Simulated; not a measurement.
The numbers below are computed, except where a source is named.
Bh3+, 104 electrons, occupied as [Rn] 5f14 6d2 7p2 (not the ground configuration).

Level of theory: scalar-relativistic Kohn-Sham, LDA (Slater exchange, Perdew-Wang correlation), spin-polarised, spherical densities, point nucleus; open shells are filled with parallel spins first (spin-orbit coupling, left out, can overturn this in heavy ions) (a radial shooting solver on a logarithmic mesh with Libxc functionals).

Energy parts (hartree):
total: -41546.3532
kinetic: 53600.6188
electron-nucleus: -109405.3098
Hartree: 14863.8595
exchange-correlation: -605.5217

Orbitals (lengths in bohr, moments of r in powers of bohr; r(90%) holds 90 % of the orbital's charge):
| orbital | occ. | eigenvalue (hartree) | r(90%) |
|---|---|---|---|
| 1s up | 1 | -6273.358 | 0.0201 |
| 1s down | 1 | -6273.357 | 0.0201 |
| 2s up | 1 | -1250.159 | 0.0705 |
| 2s down | 1 | -1250.156 | 0.0705 |
| 2p up | 3 | -964.2379 | 0.0725 |
| 2p down | 3 | -964.2351 | 0.0725 |
| 3s up | 1 | -331.3545 | 0.171 |
| 3s down | 1 | -331.3529 | 0.171 |
| 3p up | 3 | -254.6602 | 0.187 |
| 3p down | 3 | -254.6586 | 0.187 |
| 3d up | 5 | -204.4973 | 0.177 |
| 3d down | 5 | -204.4952 | 0.177 |
| 4s up | 1 | -92.91153 | 0.355 |
| 4s down | 1 | -92.90886 | 0.355 |
| 4p up | 3 | -68.09797 | 0.397 |
| 4p down | 3 | -68.09530 | 0.397 |
| 4d up | 5 | -48.99876 | 0.419 |
| 4d down | 5 | -48.99578 | 0.419 |
| 4f up | 7 | -30.57114 | 0.415 |
| 4f down | 7 | -30.56834 | 0.415 |
| 5s up | 1 | -23.85577 | 0.696 |
| 5s down | 1 | -23.85018 | 0.696 |
| 5p up | 3 | -15.70866 | 0.807 |
| 5p down | 3 | -15.70326 | 0.807 |
| 5d up | 5 | -8.91863 | 0.938 |
| 5d down | 5 | -8.91223 | 0.938 |
| 5f up | 7 | -2.70184 | 1.27 |
| 5f down | 7 | -2.68765 | 1.26 |
| 6s up | 1 | -4.99669 | 1.48 |
| 6s down | 1 | -4.97054 | 1.47 |
| 6p up | 3 | -2.96264 | 1.86 |
| 6p down | 3 | -2.91743 | 1.85 |
| 6d up | 2 | -1.39028 | 2.67 |
| 6d down | 0 | -1.31716 | 2.63 |
| 7p up | 2 | -0.91210 | 4.24 |
| 7p down | 0 | -0.82787 | 4.37 |

The highest occupied level is 7p up at -24.820 eV. The configuration is held as typed, so some empty levels lie below it. The density falls to 0.001 e/bohr^3 at r = 4.43 bohr.

The run behind this needed 0.53 s on one thread (processor not recorded).
